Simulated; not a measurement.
Values are calculated unless marked as measured or tabulated.
Species: Np III. Configuration: [Rn] 5f4 7p1 (not the ground configuration).

Level of theory: scalar-relativistic Kohn-Sham, PBE, spin-polarised, spherical densities, finite nucleus; open shells are filled with parallel spins first (spin-orbit coupling, left out, can overturn this in heavy ions); Fermi nuclear charge, rms radius 5.7436 fm (a radial shooting solver on a logarithmic mesh with Libxc functionals).

Energy parts (Ry):
total: -57495.0608
kinetic: 67829.4680
electron-nucleus: -145619.0548
Hartree: 21255.6640
exchange-correlation: -961.1379

Orbitals (lengths in bohr, moments of r in powers of bohr; r(90%) holds 90 % of the orbital's charge):
\begin{tabular}{lrrr}
orbital & occ. & eigenvalue (Ry) & r(90%) \\ \hline
1s up & 1 & -8749.335 & 0.0249 \\
1s down & 1 & -8749.335 & 0.0249 \\
2s up & 1 & -1643.933 & 0.0882 \\
2s down & 1 & -1643.932 & 0.0882 \\
2p up & 3 & -1361.851 & 0.0862 \\
2p down & 3 & -1361.850 & 0.0862 \\
3s up & 1 & -417.5439 & 0.214 \\
3s down & 1 & -417.5154 & 0.214 \\
3p up & 3 & -339.3993 & 0.224 \\
3p down & 3 & -339.3696 & 0.224 \\
3d up & 5 & -272.4763 & 0.211 \\
3d down & 5 & -272.4533 & 0.211 \\
4s up & 1 & -108.0408 & 0.450 \\
4s down & 1 & -108.0220 & 0.450 \\
4p up & 3 & -82.50702 & 0.490 \\
4p down & 3 & -82.49145 & 0.490 \\
4d up & 5 & -57.11846 & 0.520 \\
4d down & 5 & -57.10142 & 0.520 \\
4f up & 7 & -30.35536 & 0.538 \\
4f down & 7 & -30.32797 & 0.537 \\
5s up & 1 & -25.13611 & 0.922 \\
5s down & 1 & -25.04175 & 0.920 \\
5p up & 3 & -17.21223 & 1.05 \\
5p down & 3 & -17.08565 & 1.04 \\
5d up & 5 & -8.94606 & 1.26 \\
5d down & 5 & -8.78526 & 1.25 \\
6s up & 1 & -4.92872 & 2.03 \\
6s down & 1 & -4.75481 & 2.04 \\
6p up & 3 & -2.99537 & 2.50 \\
6p down & 3 & -2.85673 & 2.53 \\
5f up & 4 & -1.56524 & 2.16 \\
5f down & 0 & -1.39364 & 2.22 \\
7p up & 1 & -0.87815 & 6.04 \\
\end{tabular}

The highest occupied level is 7p up at -11.948 eV. The configuration is held as typed, so some empty levels lie below it. Summed over all electrons, <r^2> = 72.32 bohr^2, which gives a Langevin (diamagnetic) susceptibility term of -57.3 x 10^-6 cm^3/mol. The density falls to 0.001 e/bohr^3 at r = 4.74 bohr. The electron density at the nucleus is 7.466e+06 e/bohr^3 (large components only).

The run behind this took 0.66 s (wall time) on one thread (processor not recorded).
